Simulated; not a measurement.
All-electron atom: neutral copernicium in [Rn] 5f14 6d10 7s2 (a chosen configuration; the ground configuration is not known).

Method: Dirac Kohn-Sham, LDA (Slater exchange, Perdew-Zunger correlation), spin-unpolarised, spherical densities, finite nucleus; Fermi nuclear charge, rms radius 6.07 fm (estimated from 0.836 A^(1/3) + 0.57 fm); computed with a radial shooting solver on a logarithmic mesh with Libxc functionals.

Energy parts (eV):
part                       energy
total                 -1288002.24
kinetic                1836980.00
electron-nucleus      -3566467.29
Hartree                 459996.47
exchange-correlation    -18511.42

Orbitals (lengths in bohr, moments of r in powers of bohr; <r^-3> diverges for s and p1/2; r(max) is where P^2 peaks; r(90%) holds 90 % of the orbital's charge):
| orbital | occ. | eigenvalue (eV) | <r^2> | <r^-3> | r(max) | r(90%) |
|---|---|---|---|---|---|---|
| 1s1/2 | 2 | -191199.3 | 0.0001412 | - | 0.005287 | 0.0188 |
| 2s1/2 | 2 | -38836.61 | 0.002003 | - | 0.03466 | 0.0652 |
| 2p1/2 | 2 | -37887.02 | 0.001286 | - | 0.02256 | 0.0549 |
| 2p3/2 | 4 | -27058.47 | 0.002434 | 74070 | 0.03459 | 0.0728 |
| 3s1/2 | 2 | -10394.63 | 0.01325 | - | 0.09985 | 0.159 |
| 3p1/2 | 2 | -9917.532 | 0.01154 | - | 0.09067 | 0.151 |
| 3p3/2 | 4 | -7301.337 | 0.01751 | 20130 | 0.1140 | 0.184 |
| 3d3/2 | 4 | -6538.156 | 0.01281 | 3650 | 0.08609 | 0.163 |
| 3d5/2 | 6 | -6090.594 | 0.01432 | 2427 | 0.09179 | 0.171 |
| 4s1/2 | 2 | -2959.982 | 0.05966 | - | 0.2212 | 0.329 |
| 4p1/2 | 2 | -2724.388 | 0.05773 | - | 0.2152 | 0.327 |
| 4p3/2 | 4 | -1979.479 | 0.08186 | 5895 | 0.2579 | 0.387 |
| 4d3/2 | 4 | -1608.919 | 0.07766 | 1047 | 0.2439 | 0.383 |
| 4d5/2 | 6 | -1488.541 | 0.08451 | 670.4 | 0.2548 | 0.399 |
| 4f5/2 | 6 | -1001.806 | 0.07236 | 182.5 | 0.2081 | 0.381 |
| 4f7/2 | 8 | -966.4034 | 0.07536 | 165.2 | 0.2127 | 0.388 |
| 5s1/2 | 2 | -762.7161 | 0.2305 | - | 0.4405 | 0.639 |
| 5p1/2 | 2 | -656.9119 | 0.2387 | - | 0.4440 | 0.654 |
| 5p3/2 | 4 | -442.9558 | 0.3356 | 1684 | 0.5245 | 0.774 |
| 5d3/2 | 4 | -287.9689 | 0.3791 | 269.9 | 0.5421 | 0.834 |
| 5d5/2 | 6 | -257.7038 | 0.4136 | 168.9 | 0.5648 | 0.871 |
| 6s1/2 | 2 | -134.9004 | 0.9647 | - | 0.8748 | 1.31 |
| 6p1/2 | 2 | -96.8371 | 1.104 | - | 0.9178 | 1.41 |
| 5f5/2 | 6 | -75.2753 | 0.5755 | 33.80 | 0.6084 | 1.06 |
| 5f7/2 | 8 | -68.9452 | 0.6043 | 30.01 | 0.6210 | 1.09 |
| 6p3/2 | 4 | -52.7635 | 1.702 | 321.9 | 1.114 | 1.76 |
| 6d3/2 | 4 | -10.4189 | 3.238 | 30.39 | 1.346 | 2.53 |
| 7s1/2 | 2 | -9.5986 | 6.880 | - | 2.078 | 3.62 |
| 6d5/2 | 6 | -7.2159 | 3.940 | 16.97 | 1.435 | 2.82 |
| 7p1/2 | 0 | -2.9556 | 12.54 | - | 2.551 | 5.04 |
| 7p3/2 | 0 | -0.6741 | 30.86 | 12.05 | 3.695 | 8.05 |

The highest occupied level is 6d5/2 at -7.216 eV. The electron density at the nucleus is 3.482e+07 e/bohr^3. Summed over all electrons, <r^2> = 78.55 bohr^2, which gives a Langevin (diamagnetic) susceptibility term of -62.2 x 10^-6 cm^3/mol.

Run on one thread of a shared host, so times are rough (Arm Neoverse N1): 0.29 s of CPU time, 0.3 s wall, 15 iterations on 2440 mesh points.
